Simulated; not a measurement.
Compare A (`C1=C[Se]CC1`) with its isomer B (`C/C=C1/C[Se]1`).

Program: an electronic-structure code. Geometries: PBE0-D4/def2-TZVP. ΔE: electronic, gas phase. CCSD(T)/CBS is the MP2 limit (def2-TZVPP, def2-QZVPP) plus CCSD(T) − MP2 in def2-TZVPP, frozen cores. Functionals use def2-TZVPP. B3LYP here is the variant with VWN-RPA as its local correlation; programs differ in this. For Se outer-core shells are correlated without core-valence functions, which leaves a few kJ/mol of doubt a bond. Scalar relativity is left out up to krypton.

Problem. Which isomer does CCSD(T)/CBS put lower? Give the gap. (An estimate is asked.)

Solution. The calculation gave: A, by 19.7 kcal/mol.

Problem. Give E(B) − E(A) in kcal/mol with CCSD(T)/def2-TZVPP, CCSD/def2-TZVPP, B2PLYP, PBE-D4, ωB97M-V, HF/def2-TZVPP, B3LYP. (Best estimate.)

Solution. Computed: CCSD(T)/def2-TZVPP 20.3, CCSD/def2-TZVPP 20.8, B2PLYP 17.6, PBE-D4 16.4, ωB97M-V 19.6, HF/def2-TZVPP 20.6, B3LYP 16.0. None reverses the order clearly.

Largest T1 diagnostic: 0.011.

From PBE to PBE0 (25 % exact exchange), in def2-TZVPP and without D4, E(B) − E(A) moves by +2.5 kcal/mol. The D4 term adds +1.3 kcal/mol with B3LYP and +0.6 kcal/mol with PBE0; it sums over pairs of atoms, weighted by their polarisabilities, and B3LYP, whose exchange is more repulsive, gets the larger term.

Wall-clock times of runs on species here (11 atoms): PBE-D4/def2-TZVPP single point (2 runs), 2.4 to 2.9 s each; wB97M-V/def2-TZVPP single point (2 runs), 11 to 15 s each; MP2/def2-QZVPP single point (2 runs), 30 to 40 s each; CCSD(T)/def2-TZVPP single point (2 runs), 3 to 4.8 min each. They ran on 4 threads of Arm Neoverse V1 or Intel Xeon Platinum 8488C. The hosts were shared with other jobs. The program was a development build.
